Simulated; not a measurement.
One change: `[NH2][Ti]([Cl])([Cl])[Cl]` becomes `C[S][Ti]([Cl])([Cl])[Cl]`.

PBE0-D4/def2-TZVP geometries, multiplicity 1. Each molecule was computed in one conformer, which needn't be the lowest.

Scalar relativity is left out up to krypton.

| property | `[NH2][Ti]([Cl])([Cl])[Cl]` |
| --- | --- |
| ideal-gas entropy at 298 K and 1 bar (rigid rotor, harmonic PBE0-D4/def2-TZVP) / J/(mol·K) | 391 |
| LUMO energy (B3LYP/def2-TZVPP) / eV | -3.40 |
| HOMO energy (B3LYP/def2-TZVPP) / eV | -8.23 |
| LUMO energy (PBE0/def2-TZVPP) / eV | -3.16 |
| size of the dipole moment (PBE/def2-TZVPP) / D | 2.89 |
| LUMO energy (ωB97M-V/def2-TZVPP) / eV | -0.97 |

**Question.** Give the same properties after the change, and the shifts. (Estimate.)

**Answer.** Computed: 
```
                                                                                  property  `C[S][Ti]([Cl])([Cl])[Cl]`  shift
ideal-gas entropy at 298 K and 1 bar (rigid rotor, harmonic PBE0-D4/def2-TZVP) / J/(mol·K)                         435     44
                                                       LUMO energy (B3LYP/def2-TZVPP) / eV                       -3.64  -0.24
                                                       HOMO energy (B3LYP/def2-TZVPP) / eV                       -7.61   0.62
                                                        LUMO energy (PBE0/def2-TZVPP) / eV                       -3.44  -0.28
                                            size of the dipole moment (PBE/def2-TZVPP) / D                        2.15  -0.74
                                                     LUMO energy (ωB97M-V/def2-TZVPP) / eV                       -1.31  -0.34
```

With PBE0 the HOMO rises by 0.66 eV and the LUMO falls by 0.28 eV, so the gap narrows by about 0.94 eV. PBE moves the HOMO by 0.44 eV and ωB97M-V by 0.80 eV. The zero-point energy changes by 38.4 kJ/mol with +6 modes. Dipoles are sizes alone; their direction can turn. Modes under 60 cm⁻¹, often nearly free rotors, make the harmonic entropy too high.

B3LYP here is the variant with VWN-RPA as its local correlation; programs differ in this.

Wall times of runs on species here (7 to 9 atoms): PBE0-D4/def2-TZVPP single point (2 runs), 4.6 to 5.5 s each; B97M-V/def2-TZVPP single point (2 runs), 11 to 13 s each; wB97M-V/def2-TZVPP single point (2 runs), 16 to 20 s each; PBE0-D4/def2-TZVP relaxation (2 runs), 28 to 35 s each; PBE0-D4/def2-TZVP vibrational analysis (2 runs), 2.2 to 2.3 min each. They ran on 4 to 8 threads of Arm Neoverse V2 (where recorded). Some hosts were shared, and the program was a development build.
